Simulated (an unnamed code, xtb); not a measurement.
# Relative energy of two isomers of C2HBeF

Structure a: `F[C]1=[CH][Be]1`, a singlet. Structure b: `[BeH][C]#CF`, a singlet. Both are isolated molecules in the gas phase, relaxed with PBE0-D3(BJ)/def2-SVP.

**Question.** Which of the two would you expect CCSD(T)/def2-TZVPP electronic energies to favour?

**Answer.** Structure b; the calculation gives E(b) − E(a) = −20.9 kcal/mol.

Level by level:

```
               level              geometry  E(b) − E(a) (kcal/mol)  departure from the last row (kcal/mol)  job, with rough time for the two
            GFN2-xTB              GFN2-xTB                     −43.7                                   −22.7                      optimisation
           HF/STO-3G              GFN2-xTB                     −28.5                                    −7.5               single point, 0.2 s
  r2SCAN-D4/def2-SVP              GFN2-xTB                     −17.4                                    +3.5               single point, 2.5 s
PBE0-D3(BJ)/def2-SVP  PBE0-D3(BJ)/def2-SVP                     −16.6                                    +4.4                optimisation, 17 s
       HF/def2-TZVPP  PBE0-D3(BJ)/def2-SVP                     −27.1                                    −6.2           part of the CCSD(T) run
      MP2/def2-TZVPP  PBE0-D3(BJ)/def2-SVP                     −22.0                                    −1.1           part of the CCSD(T) run
  CCSD(T)/def2-TZVPP  PBE0-D3(BJ)/def2-SVP                     −20.9                                                        single point, 27 s
```

As drawn, b has 1 C≡C, 1 Be–H in place of 1 C=C, 1 C–Be, 1 C–H. Structure a has a 3-membered ring, b no ring.

None of the levels shown reverses the order. The largest departure from CCSD(T)/def2-TZVPP is that of GFN2-xTB, 22.7 kcal/mol.

With harmonic frequencies from PBE0-D3(BJ)/def2-SVP (ideal gas, rigid rotor, one conformer each, 298.15 K, 1 atm): the zero-point term adds −2.2 kcal/mol; ΔH is −22.6 and ΔG −22.3 kcal/mol.

The correlated steps freeze 3 core orbitals; the last core shell of Be is correlated, in a basis made for valence electrons. Programs: unnamed code, xtb 6.7.1; the last row on 1 thread of Arm Neoverse V1 on a shared host.
